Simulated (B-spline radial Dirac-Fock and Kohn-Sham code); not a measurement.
**Form factor and incoherent scattering function of Mn⁸⁺**

System: manganese as Mn⁸⁺, configuration 1s2 2s2 2p6 3s2 3p5.

The computed values come from a radial B-spline solver: configuration-average Dirac-Fock orbitals. f₀ is the Fourier transform of the spherical electron density, S the Waller-Hartree incoherent function, and s = sin θ/λ. The electron scattering factor follows from the Mott-Bethe formula f_e = 0.023934 Å⁻¹·(Z − f₀)/s².

| s (Å⁻¹) | f₀ | S | f_e (Å) |
| --- | --- | --- | --- |
| 0 | 17.000 | 0.000 | – |
| 0.03 | 16.962 | 0.044 | 213.747 |
| 0.04 | 16.933 | 0.078 | 120.668 |
| 0.05 | 16.896 | 0.121 | 77.585 |
| 0.07 | 16.797 | 0.235 | 40.067 |
| 0.08 | 16.736 | 0.305 | 30.905 |
| 0.11 | 16.507 | 0.565 | 16.799 |
| 0.14 | 16.214 | 0.891 | 10.728 |
| 0.17 | 15.865 | 1.273 | 7.565 |
| 0.22 | 15.177 | 1.998 | 4.857 |
| 0.28 | 14.227 | 2.949 | 3.289 |
| 0.36 | 12.862 | 4.225 | 2.242 |
| 0.45 | 11.357 | 5.541 | 1.612 |
| 0.58 | 9.504 | 7.113 | 1.103 |
| 0.73 | 7.978 | 8.487 | 0.765 |
| 0.93 | 6.728 | 9.830 | 0.506 |
| 1.19 | 5.665 | 11.158 | 0.327 |
| 1.51 | 4.509 | 12.475 | 0.215 |
| 1.92 | 3.212 | 13.721 | 0.141 |
| 2.44 | 2.139 | 14.701 | 0.092 |
| 3.11 | 1.498 | 15.402 | 0.058 |
| 3.96 | 1.180 | 15.933 | 0.036 |
| 5.04 | 0.948 | 16.372 | 0.023 |

f₀ starts at the number of electrons, 17, and has fallen to half at s ≈ 0.68 Å⁻¹. The sum of ⟨r²⟩ over the electrons is 5.680 bohr². For an ion f_e diverges as s goes to zero, because of the net charge.
